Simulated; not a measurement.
`C[Se][InH][F]` + HCl → `[F][InH][Cl]` + `C[SeH]` at 400 K and 1 bar (ligand exchange at the In–Se bond).

Gas-phase electronic energies from the program, PBE0-D4/def2-TZVP geometries. CCSD(T)/CBS is the MP2 limit (def2-TZVPP, def2-QZVPP) plus CCSD(T) − MP2 in def2-TZVPP, frozen cores. This one scheme is used for every species. def2 core potentials past Kr. For In, Se outer-core shells are correlated without core-valence functions, which leaves a few kJ/mol of doubt a bond. Scalar relativity is left out up to krypton. Each species was taken in one conformer, which may not be the lowest.

```csv
species,CCSD(T)/CBS energy (Eh),H − E (kJ/mol),S (J/(mol·K))
`C[Se][InH][F]`,-2730.82981,152.9,401.3
HCl,-460.38127,29.6,195.4
`[F][InH][Cl]`,-750.05448,44.4,327.9
`C[SeH]`,-2441.15625,135.4,284.5
```

H − E and S are ideal-gas, rigid-rotor, harmonic terms from PBE0-D4/def2-TZVP, for one conformer and one mirror image of each species. 1 Eh = 2625.50 kJ/mol, R = 8.31446 J/(mol·K).

Task: By hand: ΔE, ΔH, ΔS and ΔG.

Result: ΔE = (-750.05448) + (-2441.15625) − (-2730.82981) − (-460.38127) = 0.00035 Eh = 0.9 kJ/mol. Δ(H − E) = 44.4 + 135.4 − 152.9 − 29.6 = -2.7, so ΔH = -1.8 kJ/mol. ΔS = 327.9 + 284.5 − 401.3 − 195.4 = 15.7 J/(mol·K). ΔG = -1.8 − 400 × (15.7)/1000 = -8.1 kJ/mol.

Task: By hand: the equilibrium constant, and the temperature at which ΔG would vanish if ΔH and ΔS stayed fixed.

Result: log₁₀ K = −ΔG/(RT ln 10) = 1.1. ΔH and −TΔS have one sign here, so there is no such temperature. One of them is within its doubt of zero, so this could turn.

TΔS isn't small against ΔH here. A doubt of 5 kJ/mol in ΔE shifts log₁₀ K by 0.7 here. Other conformers and mirror images would add mixing entropy, several J/(mol·K) or more a flexible species. Modes under 60 cm⁻¹, often nearly free rotors, make the harmonic entropy too high. These are equilibria of isolated gas molecules and say nothing of rates. Largest T1 diagnostic: 0.015 (customary marks: 0.02 for closed shells, 0.045 for open ones).

Wall times of runs on species here (2 to 8 atoms): CCSD(T)/def2-QZVPP single point, 0.95 s on 2 threads; PBE0-D4/def2-TZVPP single point (4 runs), 0.2 to 3 s each on 2 to 4 threads; PBE0-D4/def2-TZVP relaxation (4 runs), 0.65 s to 2.2 min each on 2 to 4 threads; MP2/def2-QZVPP single point (3 runs), 3.3 to 20 s each on 2 to 4 threads; CCSD(T)/def2-TZVPP single point (4 runs), 0.25 s to 3.1 min each on 2 to 4 threads; PBE0-D4/def2-TZVP vibrational analysis (4 runs), 1.5 s to 2.2 min each on 2 to 4 threads. The processor was Arm Neoverse V1 (where recorded). Some hosts were shared with other jobs. The program was a development build.
